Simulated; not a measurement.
What each rung costs, and what it gives

Saddle point of C3H16GaNSi2, singlet (C₃H₉Ga ([CH3][Ga]([CH3])[CH3]) + Si₂NH₇ ([SiH3][NH][SiH3]) → C₂H₁₂GaNSi₂ ([CH3][Ga]([CH3])[N]([SiH3])[SiH3]) + CH₄; bonds formed: C2–H5; dative contacts that become bonds: Ga1–N6; bonds broken: Ga1–C2, H5–N6), PBE0-D4/def2-TZVP structure:

Ga1  (-0.653, -0.744, -0.147)
C2  (1.374, -1.610, 0.021)
C3  (-1.242, -0.857, -2.020)
C4  (-1.667, -1.174, 1.482)
H5  (1.091, -0.201, 0.114)
N6  (0.513, 0.973, 0.151)
Si7  (0.829, 1.939, -1.258)
Si8  (0.465, 1.668, 1.742)
H9  (1.894, -1.695, 0.978)
H10  (0.859, -2.570, -0.123)
H11  (2.102, -1.541, -0.791)
H12  (-0.396, -0.903, -2.707)
H13  (-1.852, 0.009, -2.290)
H14  (-1.853, -1.750, -2.168)
H15  (-2.248, -2.088, 1.332)
H16  (-2.370, -0.374, 1.727)
H17  (-1.011, -1.324, 2.340)
H18  (-0.414, 2.557, -1.797)
H19  (1.414, 1.065, -2.309)
H20  (1.792, 3.029, -0.940)
H21  (-0.885, 2.198, 2.075)
H22  (0.813, 0.611, 2.729)
H23  (1.446, 2.782, 1.856)
(Å)

Barriers are electronic and count from the start structure reached by relaxing down the imaginary mode.

Basis: as named in each row; cores frozen in the correlated methods. Filled d shells of the heavier atoms are correlated. The def2 sets are not built for correlating such inner shells, so the correlated values are less sure here. B3LYP uses VWN-RPA correlation. Extrapolation: Hartree–Fock as exp(−7.88 √X), correlation as X^−2.97.

Times are rough, for one single point on 4 threads of a shared host (AMD EPYC 7R13), with one NVIDIA H100 (or a share of it) where marked.

The estimate by CCSD(T) at an estimated basis limit (MP2 extrapolated from triple and quadruple zeta, plus CCSD(T) − MP2 in triple zeta) is 25.90 kcal/mol.

```csv
method,basis,time (s),barrier (kcal/mol),method less estimate
HF,STO-3G,under 1,63.52,37.62
SPW92,def2-SVP,2,15.71,-10.19
PBE-D4,STO-3G,2,32.27,6.37
PBE-D4,def2-SVP,2,19.83,-6.07
B3LYP-D4,6-31G,3,26.63,0.73
PBE0-D4,def2-SVP,4,23.17,-2.73
CCSD(T),def2-SVP,5 (H100),28.47,2.57
r2SCAN0-D4,def2-TZVPP,5 (H100),24.14,-1.76
B3LYP-D4,def2-TZVPP,6 (H100),25.59,-0.31
SPW92,def2-TZVPP,6 (H100),16.34,-9.56
PBE0-D4,def2-TZVPP,6 (H100),23.25,-2.65
PBE-D4,def2-TZVPP,7 (H100),20.31,-5.58
BLYP-D4,def2-TZVPP,7 (H100),23.46,-2.44
BHLYP-D4,def2-TZVPP,7 (H100),29.31,3.41
CAM-B3LYP-D4,def2-TZVPP,7 (H100),26.80,0.90
RPA on PBE,def2-TZVPP,7 (H100),26.64,0.74
B97M-V,def2-TZVPP,8 (H100),24.57,-1.33
wB97X-V,def2-TZVPP,8 (H100),27.02,1.13
wB97M-V,def2-TZVPP,8 (H100),26.88,0.98
B2PLYP,def2-TZVPP,8 (H100),25.86,-0.04
PBE-QIDH,def2-TZVPP,8 (H100),24.86,-1.04
r2SCAN-D4,def2-TZVPP,8 (H100),21.77,-4.13
MP2,def2-QZVPP,12 (H100),23.93,-1.97
wB97M-V,def2-SVP,13,26.41,0.52
CCSD(T),def2-TZVPP,30 (H100),26.50,0.60
```

All methods are single points on the PBE0-D4 structures.

No T1 diagnostic of these runs exceeds 0.012.

The step is the kind of exchange with an N–H group that builds nitride films in atomic layer and chemical vapour deposition. Here a small cluster stands in for the surface site.

Labels in which every atom is bracketed show which atoms are joined, not bond orders.
